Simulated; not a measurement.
Rf III, 102 electrons, occupied as [Rn] 5f14 7s2.

Calculated with a radial shooting solver on a logarithmic mesh with Libxc functionals: Dirac Kohn-Sham, BLYP, spin-unpolarised, spherical densities, point nucleus; speed of light set to 411.108 atomic units (3 times the physical value, a model run).

Energy parts (hartree):
total: -34699.3480
kinetic: 35431.3347
electron-nucleus: -82939.1521
Hartree: 13347.5370
exchange-correlation: -539.0677

Orbitals (lengths in bohr, moments of r in powers of bohr):
orbital,occ.,eigenvalue (hartree),<1/r>,<r^4>
1s1/2,2,-4844.414,106.9,1.879e-07
2s1/2,2,-869.4069,25.67,0.00002831
2p1/2,2,-844.4344,25.72,0.00001726
2p3/2,4,-824.9808,24.88,0.00001857
3s1/2,2,-228.4803,10.13,0.0008867
3p1/2,2,-216.0214,10.10,0.0007573
3p3/2,4,-211.4955,9.876,0.0007978
3d3/2,4,-188.6051,9.838,0.0004950
3d5/2,6,-187.3611,9.771,0.0005041
4s1/2,2,-61.87174,4.674,0.01578
4p1/2,2,-55.88067,4.602,0.01578
4p3/2,4,-54.64012,4.522,0.01652
4d3/2,4,-43.58647,4.386,0.01610
4d5/2,6,-43.26969,4.363,0.01634
4f5/2,6,-27.85677,4.164,0.01414
4f7/2,8,-27.75664,4.154,0.01424
5s1/2,2,-14.39046,2.244,0.2457
5p1/2,2,-11.88393,2.155,0.2846
5p3/2,4,-11.55671,2.121,0.2989
5d3/2,4,-7.15028,1.925,0.4351
5d5/2,6,-7.07846,1.915,0.4427
5f5/2,6,-1.76918,1.482,1.582
5f7/2,8,-1.75524,1.478,1.603
6s1/2,2,-2.56869,0.9465,6.213
6p1/2,2,-1.84452,0.8465,9.794
6p3/2,4,-1.79386,0.8319,10.42
7s1/2,2,-0.64011,0.3819,199.6

The highest occupied level is 7s1/2 at -17.418 eV. The density falls to 0.001 e/bohr^3 at r = 4.63 bohr.

Cost: the run behind this took 0.28 s of wall time on one thread (processor not recorded).
